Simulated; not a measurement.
Someone proposes this structure and relaxes it. BH(CH3)2, start shape: trigonal planar; pre-relaxed with PBE0-D3(BJ)/def2-TZVP. The geometry shown is the pre-relaxed one.

```xyz
10

B      0.5208     0.0000    -0.1473
H      1.6754     0.0000    -0.4925
C     -0.1705     1.3817     0.0540
H     -0.1231     1.9497    -0.8844
H     -1.2100     1.3427     0.3853
H      0.4053     1.9873     0.7650
C     -0.1705    -1.3817     0.0540
H     -0.1231    -1.9497    -0.8844
H      0.4053    -1.9873     0.7650
H     -1.2100    -1.3427     0.3853
```
Charge 0, spin multiplicity 1.

### Question
Does this structure survive relaxation with frozen-core MP2/def2-TZVP, restricted, and what comes out?

### Answer
After 5 energy evaluations the energy has fallen by 0.15 kJ/mol and the intended bonds are there, in a shape that is trigonal planar. The end point (C2v): saddle of order 2, 102i, 46i cm⁻¹. The lowest imaginary mode moves mainly H4, H8, H6, H9, H10. The symmetry of the start probably held the run here.
Followed downhill from there, the structure relaxes by a further 0.76 kJ/mol and now the bonds are those of the previous point, in a shape that is trigonal planar (now against before: another conformation, C–B–C–H torsions 17/19/98/99/146/147° against 2/121/125°). The end point (C2): minimum.

Final geometry:
Bonds (Å): B1–H2 1.200, B1–C3 1.563, B1–C7 1.563, C3–H4 1.091, C3–H5 1.091, C3–H6 1.101, C7–H8 1.101, C7–H9 1.091, C7–H10 1.091; angles (°): H2–B1–C3 118.6, H2–B1–C7 118.7, C3–B1–C7 122.7, B1–C3–H4 114.1, B1–C3–H5 114.7, B1–C3–H6 104.9, H4–C3–H5 110.0, H4–C3–H6 105.5, H5–C3–H6 106.7, B1–C7–H8 104.8, B1–C7–H9 114.3, B1–C7–H10 114.7, H8–C7–H9 105.6, H8–C7–H10 106.6, H9–C7–H10 110.0.

Bonds are judged by distance (1.2 times the sum of covalent radii, 1.32 for bridging hydrogen, 1.5 where pieces are held stiffly; atoms across a flat four-ring of two O, N, S or halogen bridges, and doubly bridged s-block atoms, are not joined).
